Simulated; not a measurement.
Program: an electronic-structure code.

Input:

```yaml
crystal:
  periodic: [false, false, false]
  atoms:
    - { symbol: C, position_ang: [-1.904573, 0.119603, -0.198637] }
    - { symbol: C, position_ang: [-0.719, 0.414616, 0.67254] }
    - { symbol: C, position_ang: [0.573611, 0.082882, 0.436685] }
    - { symbol: C, position_ang: [1.118748, -0.614334, -0.777092] }
    - { symbol: Se, position_ang: [1.839947, 0.409114, 1.865627] }
    - { symbol: H, position_ang: [-2.425066, 1.05744, -0.49126] }
    - { symbol: H, position_ang: [-1.643639, -0.426251, -1.125476] }
    - { symbol: H, position_ang: [-2.655558, -0.489589, 0.350548] }
    - { symbol: H, position_ang: [-0.942473, 0.952998, 1.611049] }
    - { symbol: H, position_ang: [0.340474, -0.774059, -1.549178] }
    - { symbol: H, position_ang: [1.556779, -1.598946, -0.510423] }
    - { symbol: H, position_ang: [1.935574, -0.020851, -1.241846] }
    - { symbol: H, position_ang: [2.945575, 0.852676, 0.972164] }
basis:
  gaussian: { orbitals: def2-SVP }
hamiltonian:
  xc: pbe
neb:
  order_check: false
  images: 9
  f_tol: 0.05
  max_iterations: 8
  final_atoms:
    - { symbol: H, position_ang: [0.63099926, 1.10306209, 0.95688111] }
    - { symbol: H, position_ang: [2.36103174, -0.60029145, -0.39581666] }
    - { symbol: H, position_ang: [1.69998384, -2.21643262, -0.79804999] }
    - { symbol: H, position_ang: [1.87811447, -0.97774709, -2.07916197] }
    - { symbol: H, position_ang: [1.08528715, 1.0034847, 3.02255398] }
    - { symbol: H, position_ang: [-2.8604756, -0.50375299, 0.21042741] }
    - { symbol: H, position_ang: [-2.67585975, 0.73351753, -1.07098385] }
    - { symbol: H, position_ang: [-2.14212988, 1.09021887, 0.60121191] }
    - { symbol: Se, position_ang: [1.22991904, 2.03160565, 1.96276142] }
    - { symbol: C, position_ang: [1.60561944, -1.1313922, -1.01386991] }
    - { symbol: C, position_ang: [0.26168603, -0.64250276, -0.72877891] }
    - { symbol: C, position_ang: [-0.86207337, -0.21958661, -0.47928393] }
    - { symbol: C, position_ang: [-2.19170336, 0.29511587, -0.17318961] }
  initial_path: idpp
```

Launched with:

```bash
$ dft run input.yaml --threads 2 --pin off --max-ram 3072MiB --backend cpu --events-out ev --progress --plain --runs-dir out
```

Question: What happens when this is run?

Answer: The input was rejected before any iteration.

```
Error: 10 input errors — fix all and re-run
  1. invalid value for `neb.final_atoms`: atom 0 is H but atom 0 of crystal.atoms is C — the final endpoint must list the same atoms in the same order
  2. invalid value for `neb.final_atoms`: atom 1 is H but atom 1 of crystal.atoms is C — the final endpoint must list the same atoms in the same order
  3. invalid value for `neb.final_atoms`: atom 2 is H but atom 2 of crystal.atoms is C — the final endpoint must list the same atoms in the same order
  4. invalid value for `neb.final_atoms`: atom 3 is H but atom 3 of crystal.atoms is C — the final endpoint must list the same atoms in the same order
  5. invalid value for `neb.final_atoms`: atom 4 is H but atom 4 of crystal.atoms is Se — the final endpoint must list the same atoms in the same order
  6. invalid value for `neb.final_atoms`: atom 8 is Se but atom 8 of crystal.atoms is H — the final endpoint must list the same atoms in the same order
  7. invalid value for `neb.final_atoms`: atom 9 is C but atom 9 of crystal.atoms is H — the final endpoint must list the same atoms in the same order
  8. invalid value for `neb.final_atoms`: atom 10 is C but atom 10 of crystal.atoms is H — the final endpoint must list the same atoms in the same order
  9. invalid value for `neb.final_atoms`: atom 11 is C but atom 11 of crystal.atoms is H — the final endpoint must list the same atoms in the same order
 10. invalid value for `neb.final_atoms`: atom 12 is C but atom 12 of crystal.atoms is H — the final endpoint must list the same atoms in the same order
```

Run time: the PBE/def2-SVP path search behind this (13 atoms in its input) lasted 0.04 s of wall time on 2 threads of Arm Neoverse N1. The host was shared, and the program was a development build.
